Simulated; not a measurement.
A set of 12 reactions (ligand exchange), with CCSD(T)/CBS values in kJ/mol:

```
                                                                                 reaction      ΔE
                             `CB[Se]C` + `[SiH3]N[SiH3]` → `CBN([SiH3])[SiH3]` + `C[SeH]`   -20.2
               `[SiH3][SiH](Cl)Br` + `S[CH2][GeH3]` → `[SiH3]S[CH2][GeH3]` + `Cl[SiH2]Br`   -53.1
                           `N[Si](F)(F)Br` + `[OH][InH2]` → `F[Si](F)(Br)[O][InH2]` + NH₃   -86.3
                                          `C[Si](N)(Cl)Br` + H–F → `N[Si](F)(Cl)Br` + CH₄  -135.9
                                        `C[Si](N)(Cl)Br` + CH₃OH → `CO[Si](C)(N)Br` + HCl   -11.6
              `[CH3][AlH][SiH](O)F` + `[SiH3][TeH]` → `[CH3][AlH][Te][SiH3]` + `O[SiH2]F`  -155.2
                     `[SiH3][O][InH][Cl]` + `COB(C)O` → `COB(C)O[SiH3]` + `[OH][InH][Cl]`    13.5
                                                       `CB[Se]C` + HCl → `C[Se]BCl` + CH₄   -81.9
                                    `OCO[SiH2][SiH3]` + `CSS` → `CSS[SiH2][SiH3]` + `OCO`     5.1
                    `F[SiH]([SiH3])[GeH3]` + `CC[TeH]` → `CC[Te][SiH3]` + `F[SiH2][GeH3]`   -61.5
`CC1=CC(C)=[O+][Al-]([OH])([OH])[O]1` + HCl → `CC1=CC(C)=[O+][Al-]([OH])([Cl])[O]1` + H₂O   -38.2
                                             `CS[SiH](C)Cl` + H–F → `C[SiH](F)Cl` + CH₃SH   -75.5
```

Calculated with an electronic-structure code (gas phase, PBE0-D4/def2-TZVP geometries, no zero-point term in ΔE). CBS: MP2 limit from def2 TZ/QZ plus the TZ coupled-cluster correction, frozen cores. This one scheme is used for every species. DFT in def2-TZVPP. def2 core potentials past Kr. For Br, Ge, In, Se, Te outer-core shells are correlated without core-valence functions, which leaves a few kJ/mol of doubt a bond. Scalar relativity is left out up to krypton. One conformer a species, not always the lowest.

Task: Give the mean, mean absolute and largest difference (level minus CCSD(T)/CBS, kJ/mol) for: PBE-D4, r2SCAN-D4, PBE0-D4, ωB97X-V, B2PLYP, PBE, PBE0, MP2/def2-TZVPP, SCS-MP2/def2-TZVPP, CCSD(T)/def2-TZVPP, HF/def2-QZVPP, MP2/def2-QZVPP, SCS-MP2/def2-QZVPP, HF/CBS(def2). (An estimate is asked.)

Result: The calculation gave: 
```
             level  mean  mean absolute  largest
            PBE-D4   5.6            8.6     19.8
         r2SCAN-D4   0.4            4.0     -9.0
           PBE0-D4   3.3            5.5     10.6
           ωB97X-V   1.1            4.2     11.1
            B2PLYP  -0.4            4.8    -13.7
               PBE   6.2            8.2     23.2
              PBE0   3.9            5.0     13.7
    MP2/def2-TZVPP  -2.4            3.7    -14.3
SCS-MP2/def2-TZVPP  -2.3            4.4     -7.4
CCSD(T)/def2-TZVPP   0.4            2.8      4.8
     HF/def2-QZVPP  -5.5           10.8    -36.6
    MP2/def2-QZVPP  -2.8            4.5    -15.8
SCS-MP2/def2-QZVPP  -2.7            4.0     -7.9
      HF/CBS(def2)  -5.5           10.9    -37.0
```

The largest T1 diagnostic in the set is 0.017, for `[OH][InH2]` (customary mark 0.02).

CCSD(T)/CBS is a level of theory with its own doubt, and the functionals carry their triple-zeta basis error, so these figures describe this set and don't rank the functionals.

Wall-clock times of runs on species here (2 to 19 atoms): PBE-D4/def2-TZVPP single point (42 runs), 0.2 to 15 s each on 2 to 4 threads, plus one NVIDIA H100 GPU for 5 of the runs; r2SCAN-D4/def2-TZVPP single point (42 runs), 0.45 to 17 s each on 2 to 4 threads, plus one NVIDIA H100 GPU for 5 of the runs; CCSD(T)/def2-QZVPP single point (10 runs), 0.75 to 87 s each on 2 to 4 threads, plus one NVIDIA H100 GPU for 3 of the runs; MP2/def2-QZVPP single point (32 runs), 7.5 to 42 s each on 2 to 4 threads, plus one NVIDIA H100 GPU for 6 of the runs; PBE0-D4/def2-TZVP relaxation (42 runs), 0.65 s to 2.3 min each on 2 to 4 threads, plus one NVIDIA H100 GPU for 6 of the runs; PBE0-D4/def2-TZVP vibrational analysis (35 runs), 0.8 s to 5.2 min each on 2 to 4 threads, plus one NVIDIA H100 GPU for 2 of the runs. They ran on various AMD EPYC, Arm Neoverse and Intel Xeon processors (where recorded). Some hosts and some GPUs were shared, and the program was a development build.
